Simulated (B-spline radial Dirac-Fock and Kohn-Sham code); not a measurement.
## The Tc-like isoelectronic sequence (43 electrons), Z = 97 to 110

These are calculated numbers from a radial B-spline solver; the model is Dirac-Fock (average of configuration) total-energy differences with a finite nucleus, the Breit interaction including its frequency dependence, and self-energy and vacuum-polarisation corrections. Binding energies in eV, tabulated ground configurations ([Kr] 4d7 throughout). The model has no electron correlation.

```
  ion        1s    2p1/2    2p3/2       3s  outermost level  NIST ionisation energy
Bk⁵⁴⁺  134429.0  27246.1  22307.7   9350.0      3343.8 (4d)                3315 ± 5
Cf⁵⁵⁺  137905.5  28073.6  22868.8   9651.7      3454.7 (4d)                3424 ± 5
Es⁵⁶⁺  141454.9  28921.7  23437.3   9960.6      3567.4 (4d)                3535 ± 5
Fm⁵⁷⁺  145074.8  29791.0  24013.2  10276.4      3681.9 (4d)                3647 ± 6
Md⁵⁸⁺         ?        ?        ?        ?                ?                       ?
No⁵⁹⁺  152547.2  31596.7  25187.2  10930.5      3916.4 (4d)                3878 ± 7
Lr⁶⁰⁺  156396.4  32534.5  25785.3  11268.8      4036.3 (4d)               3996 ± 10
Rf⁶¹⁺  160332.2  33497.0  26390.9  11615.2      4158.1 (4d)               4116 ± 12
Db⁶²⁺  164352.4  34485.0  27003.9  11969.9      4281.7 (4d)               4237 ± 15
Sg⁶³⁺  168459.5  35499.4  27624.4  12333.0      4407.2 (4d)               4360 ± 19
Bh⁶⁴⁺  172656.2  36541.6  28252.4  12704.8      4534.5 (4d)               4486 ± 24
Hs⁶⁵⁺  176948.6  37612.6  28887.8  13085.7      4663.6 (4d)               4610 ± 30
Mt⁶⁶⁺  181323.8  38713.3  29530.8  13475.2      4794.5 (4d)               4740 ± 40
Ds⁶⁷⁺  185800.3  39845.5  30181.3  13874.4      4927.3 (4d)               4870 ± 40
```

Problem. Fill in the row of Md⁵⁸⁺.

Solution. 1s 148772.3, 2p1/2 30682.5, 2p3/2 24596.4, 3s 10599.7, outermost 3798.2 (4d), NIST 3762 ± 6 eV.

NIST's values are for the lowest levels; a dash marks a value that is missing or belongs to another shell. Their kind here: theoretical. Where a p, d or f shell is open in either ion the computed value averages over both j values and all terms, while the table refers to the lowest levels; that difference holds spin-orbit splitting (largest in heavy or highly charged ions), term energies where several electrons share open shells, and correlation, and it can reach 10 % or more.
